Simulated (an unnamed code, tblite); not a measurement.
Forces on cis-[V(NH3)2(ox)2]- (C4H6N2O8V⁻) at its PBE-D4/def2-SVP geometry. The state is a triplet with charge -1.

The xTB rows come from tblite. Correlated methods freeze 19 core orbitals; core or outer-core shells of V are correlated, in sets that lack core-valence functions. Single mean-field runs in def2-TZVP are fitted with def2-universal-jkfit.

GFN2-xTB (tblite), largest force 2.13 eV/Å:

```xyz
21
positions Å, forces eV/Å
V     0.124    0.013    0.073    0.354    0.043    0.206
N    -0.473   -0.859   -1.846    0.009   -0.299   -0.597
H    -0.654   -1.829   -1.543    0.109    0.549   -0.189
H     0.398   -0.856   -2.396   -0.402   -0.001    0.312
H    -1.240   -0.522   -2.440    0.320   -0.146    0.262
N    -1.965    0.584    0.405   -0.556    0.234    0.270
H    -2.034    0.670    1.429    0.082   -0.034   -0.499
H    -2.784    0.070    0.060    0.348    0.219    0.135
H    -1.944    1.536    0.006   -0.025   -0.536    0.238
O     1.865    0.067   -0.780    0.159    1.971   -0.534
C     2.300    1.220   -1.271   -0.167   -1.630    0.566
O     3.402    1.414   -1.761   -0.677   -0.089    0.240
C     1.201    2.347   -1.175   -1.379   -0.225    0.726
O     1.371    3.461   -1.653   -0.145   -0.762    0.311
O     0.129    1.919   -0.546    1.887    0.258   -0.948
O    -0.097   -1.915    0.566    0.111   -0.032    2.127
C    -0.068   -2.219    1.846   -0.056    0.065   -1.578
O    -0.216   -3.332    2.335    0.074    0.753   -0.350
C     0.178   -0.940    2.736    0.143    1.624   -0.579
O     0.299   -0.995    3.950   -0.122    0.000   -0.714
O     0.209    0.167    2.006   -0.065   -1.962    0.593
```

PBE-D4/def2-TZVP (unnamed code), largest force 0.35 eV/Å:

```
V -0.064 -0.005 -0.036
N -0.032 -0.210 -0.280
H 0.016 0.226 -0.112
H -0.209 0.001 0.097
H 0.193 -0.080 0.158
N -0.287 0.171 0.089
H -0.013 -0.026 -0.226
H 0.210 0.123 0.082
H -0.053 -0.225 0.089
O 0.173 0.054 -0.067
C 0.034 0.062 -0.030
O -0.126 -0.068 0.059
C 0.075 0.037 -0.013
O -0.059 -0.111 0.056
O 0.088 0.153 -0.065
O 0.010 -0.145 0.124
C 0.031 -0.024 0.073
O 0.001 0.104 -0.089
C -0.001 -0.059 0.050
O -0.018 0.052 -0.144
O 0.032 -0.031 0.186
```

PBE-QIDH/def2-TZVP (unnamed code), largest force 1.67 eV/Å:

```
V 0.097 0.014 0.060
N -0.081 -0.427 -0.553
H 0.113 0.740 -0.298
H -0.692 -0.010 0.427
H 0.634 -0.284 0.499
N -0.581 0.349 0.156
H 0.045 -0.062 -0.807
H 0.678 0.428 0.279
H -0.086 -0.732 0.313
O 0.285 0.898 -0.401
C 0.614 -0.303 -0.074
O -1.523 -0.267 0.637
C -0.200 0.611 -0.021
O -0.266 -1.520 0.632
O 0.891 0.283 -0.527
O 0.010 -0.183 1.058
C -0.010 -0.633 -0.105
O 0.168 1.508 -0.687
C 0.171 0.389 0.539
O -0.202 0.072 -1.657
O -0.065 -0.874 0.528
```

Timing (inputs of 21 atoms), wall time on AMD EPYC 7R13: PBE-D4/def2-TZVP single point in the unnamed code, 17 s on one NVIDIA H100 GPU, with 2 threads. Time covers all that its run computed. The hosts and some GPUs were shared with other jobs. The unnamed code was a development build.
